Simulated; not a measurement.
Starting geometry of a relaxation: GeH6, start shape: pentagonal pyramidal.

```xyz
7

Ge     0.0000     0.0000    -0.0692
H      0.0000     0.0000     1.5244
H      1.5782     0.0000    -0.2910
H      0.4877     1.5009    -0.2910
H     -1.2768     0.9276    -0.2910
H     -1.2768    -0.9276    -0.2910
H      0.4877    -1.5009    -0.2910
```
Charge 0, spin multiplicity 1.

Method: frozen-core CCSD(T)/def2-TZVP, restricted as run.

The run did not converge; its last values are not results. Cause: geometry relaxation stalled after 81 steps at max|allowed force component| = 4.65e1 eV/Å: a line search along the steepest descent rejected every trial down to a displacement of 9.8e-6 Å, where the energy changed by +1.57e0 eV against the -1.16e-3 eV the forces predict. The energy disagrees with the forces at that scale, which further steps cannot mend.

It made 81 energy evaluations.
